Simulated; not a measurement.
Q: These are the eigenvalues of the occupied orbitals of an atom or ion with whole-number occupations (Ry). Method: scalar-relativistic Kohn-Sham, PBEsol, spin-polarised, spherical densities, point nucleus; computed with a radial shooting solver on a logarithmic mesh with Libxc functionals.

orbital  eigenvalue
1s up     -7453.875
1s down   -7453.871
2s up     -1365.304
2s down   -1365.302
2p up     -1154.022
2p down   -1154.018
3s up     -338.3273
3s down   -338.3244
3p up     -278.8135
3p down   -278.8103
3d up     -222.8316
3d down   -222.8287
4s up     -83.39462
4s down   -83.39007
4p up     -63.92320
4p down   -63.91834
4d up     -42.87379
4d down   -42.86840
4f up     -20.01857
4f down   -20.01273
5s up     -18.36043
5s down   -18.34814
5p up     -12.60228
5p down   -12.58977
5d up      -6.28161
5d down    -6.25787
6s up      -4.06978
6s down    -3.96537
6p up      -2.76318
6p down    -2.64313

Which element is it, and in what charge state? The configuration may be excited. Open shells, if any, are filled with parallel spins first.

A: Z = 87, francium, charge +3: Fr3+ in [Hg] 6p4. The list shows which subshells hold electrons but not how many an open one holds; the 1s level, -3726.9 hartree, gives Z - s = 86.3 by -(Z - s)^2/2, which with screening and relativity narrows Z to a few neighbours, and the depths of the outer levels then fix element, charge and occupations together.

The run behind this took 0.33 s on one thread (processor not recorded).
